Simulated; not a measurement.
Rn72+, configuration [Ne] 3s2 3p2.

All-electron calculation, Dirac Kohn-Sham, PBE, spin-unpolarised, spherical densities, finite nucleus; open shells fill j = l - 1/2 first; Fermi nuclear charge, rms radius 5.6915 fm. Program: a radial shooting solver on a logarithmic mesh with Libxc functionals.

Energy parts (hartree):
part                       energy
total                 -17008.6212
kinetic                21151.3245
electron-nucleus      -39338.0421
Hartree                 1371.4387
exchange-correlation    -193.3423

Orbitals (lengths in bohr, moments of r in powers of bohr; r(max) is where P^2 peaks):
orbital,occ.,eigenvalue (hartree),<r^2>,r(max)
1s1/2,2,-3855.451,0.0003151,0.009125
2s1/2,2,-888.0853,0.004587,0.05336
2p1/2,2,-866.6345,0.003191,0.03864
2p3/2,4,-763.0876,0.004302,0.04668
3s1/2,2,-359.1613,0.02613,0.1441
3p1/2,2,-351.3288,0.02315,0.1330
3p3/2,0,-323.3014,0.02763,0.1471

The highest occupied level is 3p1/2 at -9560.1 eV. The density falls to 0.001 e/bohr^3 at r = 0.46 bohr.

Run time: the calculation behind this took 0.05 s of wall time on one thread (processor not recorded).
